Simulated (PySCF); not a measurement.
The same groups moved round the core (butadiene amino+boryl). Gas-phase values, no solvent. One relaxed conformer stands for each flexible species; it need not be the lowest. Strings in code marks are SMILES.

The S1–T1 gap (TDA) from two functionals at the same geometries (PBE0-D4/def2-TZVP), both in PySCF: PBE-D3(BJ)/def2-TZVP and PBE0-D4/def2-TZVP. Excitations are Tamm–Dancoff values on a coarser integration grid. The basis has no diffuse functions, so Rydberg states are missing or too high.

```
species         PBE-D3(BJ)/def2-TZVP (eV)  PBE0-D4/def2-TZVP (eV)
--------------  -------------------------  ----------------------
`B/C(N)=C/C=C`                       1.75                    1.98
`B/C=C(/N)C=C`                       1.75                    2.03
`B/C=C(\N)C=C`                       1.60                    1.84
`B/C=C\C=C/N`                        1.74                    1.89
```

Over these rows, drawn at random from the members with no instability flagged (it was tested for open shells, ions and some series alone), PBE minus PBE0-D4: mean -0.22 eV, from -0.28 eV to -0.14 eV.
